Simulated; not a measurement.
All-electron atom: Mo2+ in [Kr] 4d4. Calculated with a radial shooting solver on a logarithmic mesh with Libxc functionals: Dirac Kohn-Sham, LDA (Slater exchange, Perdew-Wang correlation), spin-unpolarised, spherical densities, finite nucleus; open shells fill j = l - 1/2 first; Fermi nuclear charge, rms radius 4.4091 fm.

Unscreened Slater integrals over Kohn-Sham orbitals (eV). Large and small components are both included. Empty in this configuration: 4d5/2.

integral,value
"F0(4d3/2,4d3/2)",14.338
"F2(4d3/2,4d3/2)",7.1242
"F0(4d3/2,4p3/2)",16.446
"F2(4d3/2,4p3/2)",7.9136
"G1(4d3/2,4p3/2)",9.8100
"G3(4d3/2,4p3/2)",5.9516
"F0(4d3/2,4p1/2)",16.581
"G1(4d3/2,4p1/2)",9.6910
"F0(4d3/2,4s1/2)",17.043
"G2(4d3/2,4s1/2)",6.9179
"F0(4d3/2,4d5/2)",14.273
"F2(4d3/2,4d5/2)",7.0917
"G2(4d3/2,4d5/2)",7.0896
"G4(4d3/2,4d5/2)",4.6040
"F0(4p3/2,4p3/2)",19.807
"F2(4p3/2,4p3/2)",10.377
"F0(4p3/2,4p1/2)",20.052
"G2(4p3/2,4p1/2)",10.485
"F0(4p3/2,4s1/2)",20.885
"G1(4p3/2,4s1/2)",14.065
"F0(4p3/2,4d5/2)",16.347
"F2(4p3/2,4d5/2)",7.8371
"G1(4p3/2,4d5/2)",9.6852
"G3(4p3/2,4d5/2)",5.8746
"F0(4p1/2,4p1/2)",20.308
"F0(4p1/2,4s1/2)",21.179
"G1(4p1/2,4s1/2)",14.389
"F0(4p1/2,4d5/2)",16.479
"G3(4p1/2,4d5/2)",5.7940
"F0(4s1/2,4s1/2)",22.184
"F0(4s1/2,4d5/2)",16.931
"G2(4s1/2,4d5/2)",6.8010
"F0(4d5/2,4d5/2)",14.208
"F2(4d5/2,4d5/2)",7.0605
"F4(4d5/2,4d5/2)",4.5848

Run time: the run behind this took 0.14 s of wall time on one thread (processor not recorded).
